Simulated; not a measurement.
(1) Predict a relaxed structure of (Me2Ga-mu-TeMe)2 (C6H18Ga2Te2), charge 0, singlet, at PBE0-D4/def2-SVP.

## Answers

(1) 
Cartesian coordinates in Å:
```
Ga -1.052 0.398 -1.498
C -2.811 1.080 -0.908
C -0.423 0.174 -3.358
Te 0.903 1.839 -0.255
C -0.151 2.269 1.587
Ga 1.704 -0.701 0.336
C 1.990 -0.834 2.288
C 2.981 -1.185 -1.092
Te -0.617 -1.993 -0.267
C -1.635 -1.478 1.572
H -3.613 0.483 -1.372
H -2.944 1.028 0.183
H -2.940 2.128 -1.220
H -0.443 1.140 -3.886
H 0.605 -0.218 -3.401
H -1.077 -0.527 -3.901
H 0.067 3.309 1.861
H -1.229 2.146 1.427
H 0.204 1.594 2.375
H 2.279 -1.865 2.549
H 2.803 -0.160 2.603
H 1.090 -0.580 2.868
H 2.562 -1.016 -2.095
H 3.901 -0.586 -1.001
H 3.256 -2.249 -1.012
H -2.714 -1.590 1.413
H -1.295 -2.163 2.358
H -1.400 -0.443 1.847
```
Point group Cs (tolerance 0.1 Å). This is one stationary point.

In the def2 sets Te takes a core potential; there is no spin–orbit coupling.

The PBE0-D4/def2-SVP relaxation behind this (28 atoms in its input) took 2.5 min on 4 threads of Arm Neoverse V2. Command: `dft run in.yaml --threads 4 --pin off --events-out ev --progress --plain --max-ram 6963MiB`. The host was shared with other jobs. The program was a development build.
